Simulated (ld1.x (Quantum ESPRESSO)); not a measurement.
# Pseudopotential generation for Am: ultrasoft, PBE, non-relativistic.

The input file (ld1.x (Quantum ESPRESSO) 7.5):

```
&input
   title='Am', zed=95., rel=0, dft='PBE', iswitch=3,
   config='[Rn] 5f6 6d1 7s2 7p0',
   nld=3, rlderiv=4.55, eminld=-5.0, emaxld=5.0, deld=0.02
 /
 &inputp
   pseudotype=3, tm=.true., lloc=-1, rcloc=3.60,
   nlcc=.true., rcore=2.45,
   file_pseudopw='Am.UPF', file_wfcaegen='ae.wfc', file_wfcncgen='nc.wfc', file_beta='beta', file_chi='chi', file_wfcusgen='us.wfc'
 /
6
6S  1  0   2.00   0.00  2.35  2.90  0.0
7S  2  0   2.00   0.00  2.35  2.90  0.0
6P  2  1   6.00   0.00  2.35  2.75  0.0
7P  3  1   0.00   0.00  2.35  2.75  0.0
6D  3  2   1.00   0.00  3.95  4.20  0.0
6D  3  2   0.00   0.15  3.95  4.20  0.0
 &test
   configts(1)='6s2 6p6 6d1 7s2 7p0'
 /
```

Command:

```bash
ld1.x < Am.in > Am.out
```

The program printed (shortened: banner, matrices, multipoles, cross overlaps and the repeated all-electron block are left out):

```
Program LD1 v.7.5
     --------------------------- All-electron run ----------------------------

     Am

     atomic number is 95.00
     dft =PBE   lsd =0 sic =0 latt =0  beta=0.20 tr2=1.0E-14
     Exchange-correlation= PBE
                           (   1   4   3   4   0   0   0)
     mesh =1293 r(mesh) =  99.09937 a.u. xmin = -7.00 dx = 0.01250
     1 Ry =  13.60569312 eV

     n l     nl                  e(Ry)          e(Ha)          e(eV)
     1 0     1S 1( 2.00)     -7892.7304     -3946.3652   -107386.0674
     2 0     2S 1( 2.00)     -1377.9432      -688.9716    -18747.8728
     2 1     2P 1( 6.00)     -1334.6468      -667.3234    -18158.7951
     3 0     3S 1( 2.00)      -350.9609      -175.4804     -4775.0657
     3 1     3P 1( 6.00)      -329.6376      -164.8188     -4484.9479
     4 0     4S 1( 2.00)       -90.0732       -45.0366     -1225.5077
     4 1     4P 1( 6.00)       -80.1174       -40.0587     -1090.0533
     3 2     3D 1(10.00)      -289.8019      -144.9010     -3942.9557
     5 0     5S 1( 2.00)       -19.7761        -9.8881      -269.0676
     5 1     5P 1( 6.00)       -15.8410        -7.9205      -215.5277
     4 2     4D 1(10.00)       -61.5264       -30.7632      -837.1091
     6 0     6S 1( 2.00)        -2.8453        -1.4227       -38.7128
     5 2     5D 1(10.00)        -8.9205        -4.4602      -121.3694
     4 3     4F 1(14.00)       -35.6812       -17.8406      -485.4671
     6 1     6P 1( 6.00)        -1.7512        -0.8756       -23.8261
     5 3     5F 1( 6.00)        -1.0027        -0.5013       -13.6417
     6 2     6D 1( 1.00)        -0.2719        -0.1359        -3.6994
     7 0     7S 1( 2.00)        -0.2594        -0.1297        -3.5292
     7 1     7P 1( 0.00)        -0.1051        -0.0526        -1.4300

     final scf error:  7.6E-15 reached in  51 iterations

     Etot =  -55399.531238 Ry,  -27699.765619 Ha, -753749.021176 eV

     Ekin =   55388.677846 Ry,   27694.338923 Ha,  753601.353266 eV
     Encl = -131407.660146 Ry,  -65703.830073 Ha,-1787892.297952 eV
     Eh   =   21536.678208 Ry,   10768.339104 Ha,  293021.434592 eV
     Exc  =    -917.227147 Ry,    -458.613573 Ha,  -12479.511082 eV

     normalization and overlap integrals

     s(1S/1S) =  1.000000  <r> =   0.0159  <r2> =    0.0003  r(max) =   0.0105
     s(2S/2S) =  1.000000  <r> =   0.0665  <r2> =    0.0052  r(max) =   0.0569
     s(2P/2P) =  1.000000  <r> =   0.0561  <r2> =    0.0038  r(max) =   0.0443
     s(3S/3S) =  1.000000  <r> =   0.1652  <r2> =    0.0311  r(max) =   0.1547
     s(3P/3P) =  1.000000  <r> =   0.1565  <r2> =    0.0283  r(max) =   0.1435
     s(4S/4S) =  1.000000  <r> =   0.3505  <r2> =    0.1381  r(max) =   0.3358
     s(4P/4P) =  1.000000  <r> =   0.3494  <r2> =    0.1381  r(max) =   0.3316
     s(3D/3D) =  1.000000  <r> =   0.1354  <r2> =    0.0213  r(max) =   0.1118
     s(5S/5S) =  1.000000  <r> =   0.7170  <r2> =    0.5735  r(max) =   0.6846
     s(5P/5P) =  1.000000  <r> =   0.7452  <r2> =    0.6223  r(max) =   0.7020
     s(4D/4D) =  1.000000  <r> =   0.3443  <r2> =    0.1360  r(max) =   0.3194
     s(6S/6S) =  1.000000  <r> =   1.6050  <r2> =    2.8757  r(max) =   1.4676
     s(5D/5D) =  1.000000  <r> =   0.8217  <r2> =    0.7654  r(max) =   0.7472
     s(4F/4F) =  1.000000  <r> =   0.3286  <r2> =    0.1255  r(max) =   0.2681
     s(6P/6P) =  1.000000  <r> =   1.8057  <r2> =    3.6684  r(max) =   1.6018
     s(5F/5F) =  1.000000  <r> =   1.1573  <r2> =    1.6144  r(max) =   0.9013
     s(6D/6D) =  1.000000  <r> =   2.8665  <r2> =    9.8078  r(max) =   2.1622
     s(7S/7S) =  1.000000  <r> =   4.5584  <r2> =   23.4445  r(max) =   3.9398
     s(7P/7P) =  1.000000  <r> =   5.9496  <r2> =   40.4146  r(max) =   4.9339

     ------------------------ End of All-electron run ------------------------

     --------------------- Generating US pseudopotential ---------------------

      Generating local potential from pseudized AE potential:
      Matching radius rcloc =   3.6000

      Local pseudo, rcloc= 3.565 Estimated cut-off energy=     1.89 Ry

      Computing core charge for nlcc:

       r > 2.45 : true rho core
       r < 2.45 : rho core = a sin(br)/r    a=   0.35  b=   1.12

      Integrated core pseudo-charge :   0.95

      Wfc   6S  rcut= 2.331  Using Troullier-Martins method
      Wfc-us  6S rcutus= 2.919  Estimated cut-off energy=     6.77 Ry

      Wfc   7S  rcut= 2.331  Using Troullier-Martins method
      Wfc-us  7S rcutus= 2.919  Estimated cut-off energy=    13.69 Ry

      Wfc   6P  rcut= 2.331  Using Troullier-Martins method
      Wfc-us  6P rcutus= 2.776  Estimated cut-off energy=    11.13 Ry

      Wfc   7P  rcut= 2.331  Using Troullier-Martins method
      Wfc-us  7P rcutus= 2.776  Estimated cut-off energy=    20.35 Ry

      Wfc   6D  rcut= 3.940  Using Troullier-Martins method
      Wfc-us  6D rcutus= 4.247  Estimated cut-off energy=     6.56 Ry

      Wfc   6D  rcut= 3.940  Using Troullier-Martins method
      Wfc-us  6D rcutus= 4.247  Estimated cut-off energy=    11.56 Ry

     ------------------- End of pseudopotential generation -------------------

     Computing logarithmic derivative in   4.54893

       Warning: n=1, l=0 expected 0 nodes, found 1
       Setting wfc to zero for this iteration
       (This warning will only be printed once per wavefunction)

       Warning: n=2, l=1 expected 0 nodes, found 1
       Setting wfc to zero for this iteration
       (This warning will only be printed once per wavefunction)

       Warning: n=3, l=1 expected 1 nodes, found 2
       Setting wfc to zero for this iteration
       (This warning will only be printed once per wavefunction)

       Zero norm: self consistency problem; state:  5 (l=  1, j=0.0)
     Computing logarithmic derivative in   4.54893
     Computing the partial wave expansion
     R is outside the sphere for l=    0 j= 0.00
     R is outside the sphere for l=    0 j= 0.00
     R is outside the sphere for l=    1 j= 0.00
     R is outside the sphere for l=    1 j= 0.00
     R is outside the sphere for l=    2 j= 0.00
     R is outside the sphere for l=    2 j= 0.00

     ---------------------- Testing the pseudopotential ----------------------

     Am

     atomic number is 95.00   valence charge is 11.00
     dft =PBE   lsd =0 sic =0 latt =0  beta=0.20 tr2=1.0E-14
     mesh =1293 r(mesh) =  99.09937 xmin = -7.00 dx = 0.01250

     n l     nl             e AE (Ry)        e PS (Ry)    De AE-PS (Ry)
     1 0     6S   1( 2.00)       -2.84534       -2.98922        0.14389  !
     2 1     6P   1( 6.00)       -1.75119       -1.88475        0.13356  !
     3 2     6D   1( 1.00)       -0.27190       -0.36635        0.09446  !
     2 0     7S   1( 2.00)       -0.25939       -0.22856       -0.03083  !
     3 1     7P   1( 0.00)       -0.10510       -0.10510        0.00000

     eps = 5.5E-15  iter = 36

     Etot =  -55399.531238 Ry,  -27699.765619 Ha, -753749.021176 eV
     Etotps =   -64.147200 Ry,     -32.073600 Ha,    -872.767113 eV

     Ekin =      15.413403 Ry,       7.706702 Ha,     209.710032 eV
     Encl =    -105.757383 Ry,     -52.878691 Ha,   -1438.902497 eV
     Ehrt =      47.662706 Ry,      23.831353 Ha,     648.484146 eV
     Ecxc =      -9.028015 Ry,      -4.514008 Ha,    -122.832404 eV
     (Ecc =      -0.412340 Ry,      -0.206170 Ha,      -5.610173 eV)
     Epseu=     -12.437910 Ry,      -6.218955 Ha,    -169.226390 eV

     ---------------------- End of pseudopotential test ----------------------
```

Generation and configuration tests took about 2.6 s on one core of a shared server CPU.

Transferability test of the new file with ld1.x, input:

```
&input
   title='Am', zed=95., rel=0, dft='PBE', iswitch=2,
   config='[Rn] 5f6 6d1 7s2 7p0'
 /
 &test
   file_pseudo='Am.UPF', nconf=8,
   configts(1)='6s2 6p6 6d1 7s2 7p0',
   configts(2)='6s2 6p6 6d1 7s1 7p0',
   configts(3)='6s2 6p6 6d1 7s0 7p0',
   configts(4)='6s2 6p6 6d0 7s0 7p0',
   configts(5)='6s2 6p6 6d1 7s0 7p2',
   configts(6)='6s2 6p6 6d2 7s0 7p0',
   configts(7)='6s1 6p6 6d1 7s2 7p0',
   configts(8)='6s2 6p6 6d2 7s1 7p0'
 /
```

```bash
ld1.x < Am.test.in > Am.test.out
```

Pseudopotential blocks of its output, shortened (energy terms left out; the distinct warnings before each block abridged to one line each):

```
     Warning: n=1, l=0 expected 0 nodes, found 1
     Warning: n=2, l=1 expected 0 nodes, found 1
     Warning: n=3, l=1 expected 1 nodes, found 2
     ---------------------- Testing the pseudopotential ----------------------

     n l     nl             e AE (Ry)        e PS (Ry)    De AE-PS (Ry)
     1 0     6S   1( 2.00)       -2.84534       -2.98922        0.14389  !
     2 1     6P   1( 6.00)       -1.75119       -1.88475        0.13356  !
     3 2     6D   1( 1.00)       -0.27190       -0.36635        0.09446  !
     2 0     7S   1( 2.00)       -0.25939       -0.22856       -0.03083  !
     3 1     7P   1( 0.00)       -0.10510       -0.10510        0.00000

     eps = 5.5E-15  iter = 36

     Etot =  -55399.531238 Ry,  -27699.765619 Ha, -753749.021178 eV
     Etotps =   -64.147200 Ry,     -32.073600 Ha,    -872.767113 eV

     ---------------------- End of pseudopotential test ----------------------

          Warning: n=3, l=2 expected 0 nodes, found 1
     ---------------------- Testing the pseudopotential ----------------------

     n l     nl             e AE (Ry)        e PS (Ry)    De AE-PS (Ry)
     1 0     6S   1( 2.00)       -3.26560       -3.35990        0.09429  !
     2 1     6P   1( 6.00)       -2.17049       -2.25596        0.08547  !
     3 2     6D   1( 1.00)       -0.66869       -0.72697        0.05828  !
     2 0     7S   1( 1.00)       -0.59390       -0.51770       -0.07620  !
     3 1     7P   1( 0.00)       -0.39994       -0.13065       -0.26929  !

     eps = 6.4E-15  iter = 31

     Etot =  -55399.107779 Ry,  -27699.553890 Ha, -753743.259732 eV
     Etotps =   -63.775720 Ry,     -31.887860 Ha,    -867.712881 eV
     dEtot_ae =       0.423458 Ry
     dEtot_ps =       0.371479 Ry,   Delta E=       0.051979 Ry

     ---------------------- End of pseudopotential test ----------------------

          ---------------------- Testing the pseudopotential ----------------------

     n l     nl             e AE (Ry)        e PS (Ry)    De AE-PS (Ry)
     1 0     6S   1( 2.00)       -3.75389       -3.78043        0.02654  !
     2 1     6P   1( 6.00)       -2.65551       -2.67662        0.02111  !
     3 2     6D   1( 1.00)       -1.12149       -1.12909        0.00760  !
     2 0     7S   1( 0.00)       -0.96541       -0.81898       -0.14642  !
     3 1     7P   1( 0.00)       -0.72950       -0.72950        0.00000

     eps = 7.3E-15  iter = 30

     Etot =  -55398.330909 Ry,  -27699.165455 Ha, -753732.689879 eV
     Etotps =   -63.107475 Ry,     -31.553737 Ha,    -858.620936 eV
     dEtot_ae =       1.200328 Ry
     dEtot_ps =       1.039725 Ry,   Delta E=       0.160603 Ry

     ---------------------- End of pseudopotential test ----------------------

          ---------------------- Testing the pseudopotential ----------------------

     n l     nl             e AE (Ry)        e PS (Ry)    De AE-PS (Ry)
     1 0     6S   1( 2.00)       -4.49696       -4.55292        0.05596  !
     2 1     6P   1( 6.00)       -3.38084       -3.42433        0.04348  !
     3 2     6D   1( 0.00)       -1.76800       -1.70992       -0.05808  !
     2 0     7S   1( 0.00)       -1.46000       -1.24146       -0.21854  !
     3 1     7P   1( 0.00)       -1.16714       -1.03580       -0.13134  !

     eps = 3.2E-15  iter = 25

     Etot =  -55396.891286 Ry,  -27698.445643 Ha, -753713.102807 eV
     Etotps =   -61.658982 Ry,     -30.829491 Ha,    -838.913190 eV
     dEtot_ae =       2.639952 Ry
     dEtot_ps =       2.488217 Ry,   Delta E=       0.151734 Ry

     ---------------------- End of pseudopotential test ----------------------
```

The test run then stopped with an error in compute_phius: “problems with find_qi”.
